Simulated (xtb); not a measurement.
Input for xtb:
```
$ xtb mol.xyz --gfn 2 --uhf 1 --alpb toluene --json

# file mol.xyz
9

C     -0.00416143     0.00641022     0.41862519
C     -0.00209261    -0.80382943    -0.82333579
C      0.01842575     0.69136568    -0.93155815
C     -0.01651474     0.03981632     1.67974132
H     -0.91334012    -1.32667342    -1.07822748
H      0.90024908    -1.35023006    -1.05983839
H      0.93730161     1.18394500    -1.21299360
H     -0.88145279     1.20756873    -1.23143505
H     -0.01669960     0.68281303     2.52165902
```

### Question
What does this run give for the dipole moment, partial charges in atom order, total energy?

### Answer

```
Quantity                                                                                                    Value
-----------------------------  ----------------------------------------------------------------------------------
dipole moment                                                                                              1.23 D
partial charges in atom order  C1 0.02, C2 -0.05, C3 -0.06, C4 -0.14, H5 0.04, H6 0.04, H7 0.04, H8 0.04, H9 0.06
total energy                                                                                          -10.9557 Eh
```
